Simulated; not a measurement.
All-electron atom: the actinium ion Ac38+ in [Kr] 4d10 4f5 (the NIST ground configuration).

Method: non-relativistic Kohn-Sham, TPSS, spin-polarised, spherical densities, point nucleus; open shells are filled with parallel spins first (spin-orbit coupling, left out, can overturn this in heavy ions); meta-GGA in the generalised Kohn-Sham scheme; relativity is left out, which matters for an element this heavy; computed with a radial shooting solver on a logarithmic mesh with Libxc functionals.

Energy parts (Ry):
total: -45826.2499
kinetic: 45820.0709
electron-nucleus: -103022.3078
Hartree: 12082.2367
exchange-correlation: -706.2497

Orbitals (lengths in bohr, moments of r in powers of bohr):
| orbital | occ. | eigenvalue (Ry) | <r> | <1/r> | <r^4> |
|---|---|---|---|---|---|
| 1s up | 1 | -7001.662 | 0.01699 | 88.46 | 3.744e-07 |
| 1s down | 1 | -7001.663 | 0.01699 | 88.46 | 3.744e-07 |
| 2s up | 1 | -1293.633 | 0.07121 | 20.94 | 0.00005896 |
| 2s down | 1 | -1293.612 | 0.07121 | 20.94 | 0.00005895 |
| 2p up | 3 | -1253.259 | 0.06009 | 20.98 | 0.00003665 |
| 2p down | 3 | -1253.246 | 0.06008 | 20.98 | 0.00003664 |
| 3s up | 1 | -400.7104 | 0.1768 | 8.268 | 0.001866 |
| 3s down | 1 | -400.0373 | 0.1767 | 8.279 | 0.001860 |
| 3p up | 3 | -381.4058 | 0.1678 | 8.223 | 0.001623 |
| 3p down | 3 | -380.7942 | 0.1677 | 8.235 | 0.001617 |
| 3d up | 5 | -345.5958 | 0.1457 | 8.156 | 0.001041 |
| 3d down | 5 | -345.1487 | 0.1455 | 8.165 | 0.001036 |
| 4s up | 1 | -167.9705 | 0.3616 | 3.941 | 0.02987 |
| 4s down | 1 | -167.2973 | 0.3622 | 3.930 | 0.03005 |
| 4p up | 3 | -159.1136 | 0.3589 | 3.879 | 0.02988 |
| 4p down | 3 | -158.4186 | 0.3596 | 3.867 | 0.03010 |
| 4d up | 5 | -142.9596 | 0.3495 | 3.762 | 0.02869 |
| 4d down | 5 | -142.2005 | 0.3505 | 3.749 | 0.02898 |
| 4f up | 5 | -121.8061 | 0.3235 | 3.579 | 0.02277 |
| 4f down | 0 | -120.8729 | 0.3246 | 3.569 | 0.02317 |

The highest occupied level is 4f up at -1657.3 eV. The spin density at the nucleus is -8.52 e/bohr^3 (1s 0.01, 2s -1.95, 3s -18.20, 4s 11.62). Virial ratio -V/T = 2.00013. Summed over all electrons, <r^2> = 3.714 bohr^2, which gives a Langevin (diamagnetic) susceptibility term of -2.94 x 10^-6 cm^3/mol. The electron density at the nucleus is 5.081e+05 e/bohr^3. The density falls to 0.001 e/bohr^3 at r = 1.02 bohr. Spin moment in Bohr magnetons: 5.

Run time: the calculation behind this needed 0.16 s of wall time on one thread (processor not recorded).
